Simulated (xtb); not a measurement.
C₂H₅ClO₂Si, SMILES C([SiH](O)O)(=C)Cl. All values are semi-empirical tight-binding results from xtb (GFN2-xTB unless named), good for trends rather than for accurate numbers. Geometry optimised at GFN2-xTB. This is a generated structure with no PubChem entry under its InChIKey; it may be hypothetical. Other conformers were not sampled.

```yaml
orbital_gap: 4.41 eV
dipole_moment: 1.68 D
zero_point_energy: 42.7 kcal/mol
G − E(el) at 298.15 K (modified RRHO): 21.8 kcal/mol
static polarisability (D4 model): 76.6 bohr³
solvation energy, GFN2-xTB/ALPB(water): -8.5 kcal/mol
solvation energy, GFN2-xTB/ALPB(methanol): -8.9 kcal/mol
```
